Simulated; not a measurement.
Hs3+, 105 electrons, occupied as [Rn] 5f12 6d4 7s2 7p1 (not the ground configuration). All-electron calculation, Dirac Kohn-Sham, PBE, spin-unpolarised, spherical densities, finite nucleus; open shells fill j = l - 1/2 first; Fermi nuclear charge, rms radius 5.97 fm (estimated from 0.836 A^(1/3) + 0.57 fm). Program: a radial shooting solver on a logarithmic mesh with Libxc functionals.

X-ray form factor f0, the Fourier transform of the density (f0(0) = 105):

sin(theta)/lambda (1/angstrom),f0 (electrons)
0.05,103.891
0.1,100.851
0.15,96.561
0.2,91.730
0.25,86.851
0.3,82.166
0.4,73.629
0.5,66.214
0.6,59.875
0.8,50.004
1,42.874
1.25,36.323
1.5,31.274
2,23.458

Run time: the calculation behind this took 0.21 s on one thread (processor not recorded).
